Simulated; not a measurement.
An input meant for C₄H₁₆Cl₂CoN₄²⁺, that is trans-[CoCl2(en)2]+ with one electron fewer (charge 2, doublet).

```yaml
crystal:
  periodic: [false, false, false]
  atoms:
    - {symbol: C, position_ang: [2.428500, 1.531912, -0.432171]}
    - {symbol: C, position_ang: [1.552129, 2.488887, 0.305335]}
    - {symbol: C, position_ang: [-2.313230, -1.399722, -0.283562]}
    - {symbol: C, position_ang: [-1.368679, -2.297356, 0.163208]}
    - {symbol: Cl, position_ang: [0.100726, 0.132118, 2.033359]}
    - {symbol: Cl, position_ang: [-0.029326, 0.048708, -2.380985]}
    - {symbol: Co, position_ang: [-0.049938, -0.254815, -0.117499]}
    - {symbol: N, position_ang: [1.945182, 0.256995, -0.069371]}
    - {symbol: N, position_ang: [-0.203348, 1.897500, 0.002338]}
    - {symbol: N, position_ang: [-1.856236, -0.103068, -0.050439]}
    - {symbol: N, position_ang: [-0.331015, -1.834565, -0.110043]}
    - {symbol: H, position_ang: [2.220481, -0.091886, 1.102061]}
    - {symbol: H, position_ang: [2.466897, -0.648986, -0.712046]}
    - {symbol: H, position_ang: [3.581352, 1.709319, 0.041588]}
    - {symbol: H, position_ang: [2.362880, 1.469070, -1.517413]}
    - {symbol: H, position_ang: [1.434218, 2.448343, 1.353186]}
    - {symbol: H, position_ang: [1.703471, 3.564577, -0.009301]}
    - {symbol: H, position_ang: [-0.040639, 2.319698, -1.022019]}
    - {symbol: H, position_ang: [-0.576107, 2.384234, 0.560533]}
    - {symbol: H, position_ang: [-2.261584, 0.384641, 1.092095]}
    - {symbol: H, position_ang: [-2.373884, 0.581156, -0.590586]}
    - {symbol: H, position_ang: [-3.451673, -1.600101, -0.056523]}
    - {symbol: H, position_ang: [-2.245023, -1.654125, -1.125879]}
    - {symbol: H, position_ang: [-1.648601, -2.224854, 1.349546]}
    - {symbol: H, position_ang: [-1.549492, -3.475667, -0.037614]}
    - {symbol: H, position_ang: [0.141026, -2.065089, -0.934445]}
    - {symbol: H, position_ang: [0.571261, -2.409726, 0.641352]}
basis:
  gaussian: {orbitals: STO-3G, fitting: {mean_field: def2-universal-jkfit}}
total_charge: 2
magnetization: {spin_polarized: true, initial_magnetization: 1}
hamiltonian: {xc: {name: B3LYP}, dispersion: d3bj}
scf: {lower_state_search: off}
relax: {f_tol: 0.0001, max_steps: 1}
```

```sh
$ dft run in.yaml --threads 2 --pin off --events-out ev --progress --plain --max-ram 22528MiB --backend cuda --devices 0, --max-vram 18GiB
```

Output, abridged:

```
Functional definition: B3LYP
1416 factors; integrals over basis functions are off by at most 1.4e-2 eV
mean field evaluation 1: about -71803.3200 eV, gradient 1.7e2 eV
mean field evaluation 2: about -71414.9643 eV, gradient 2.0e2 eV
mean field evaluation 4: about -72175.7465 eV, gradient 5.9e1 eV
mean field evaluation 8: about -72196.4007 eV, gradient 2.5e1 eV
mean field evaluation 16: about -72199.6245 eV, gradient 5.0e-1 eV
mean field -72199.97930089 eV, -2653.3003004041 hartree, gradient 2.2e-6 eV, S^2 1.174008; 0 other end points of the search recorded, 0 dependent functions left out
reference -72199.97960650 eV, -2653.3003116348 hartree; 64, 63 occupied and 28, 29 virtual orbitals, 1416 factors
relax step   1: F+E_penalty+E_count = -72201.74885011 eV  Δ(F+E_penalty+E_count) = +0.000e0 eV  max|allowed force component| = 2.915e1 eV/Å  Δτ_max = 0.0000 Å  (108 SCF iters, accepted)
Error: geometry relaxation did not converge after 1 steps: max|allowed force component| = 2.92e1 eV/Å (threshold 1.0e-4). Raise `relax.max_steps` over both its present limit and 1, loosen `relax.f_tol`, or start from a geometry closer to equilibrium. Where this run's directory can be resumed (`checkpoint.write`), a resume goes on for up to `relax.max_steps` more
```

Problem. What is wrong with this run?

Solution. The relaxation is allowed too few steps for its threshold. The SCF steps converged, but the relaxation ran out of steps.

The calculation behind this (27 atoms in its input) lasted 3.8 s of wall time on one NVIDIA H100 GPU, with 2 threads of AMD EPYC 7R13. The host and GPU were shared, so the time is rough. The program was a development build.
